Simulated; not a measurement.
The numbers below are computed, except where a source is named.
Problem. Coulomb parameter of the 4d shell of the silver ion Ag+ in the model configuration [Kr] 4d8.5 5p1.5, as a second difference U = [E(n + 1) + E(n - 1) - 2 E(n)] / (1)^2 with all orbitals relaxed. "Bare": the charge of the atom changes with n. "Screened": the 5p shell takes up the change at fixed total charge, which measures U(4d,4d) + U(5p,5p) - 2 U(4d,5p). Code: a radial shooting solver on a logarithmic mesh with Libxc functionals. Model: scalar-relativistic Kohn-Sham, BLYP, spin-unpolarised, spherical densities, finite nucleus; Fermi nuclear charge, rms radius 4.5454 fm. Estimate both.

Solution. U(bare) = 12.691 eV, U(screened by 5p) = 3.597 eV, against the Slater integral F0(4d,4d) = 19.029 eV with frozen orbitals.

Run times: 5 timed runs behind this took 0.09 to 0.12 s of wall time each (median 0.09 s), on one thread (processor not recorded).
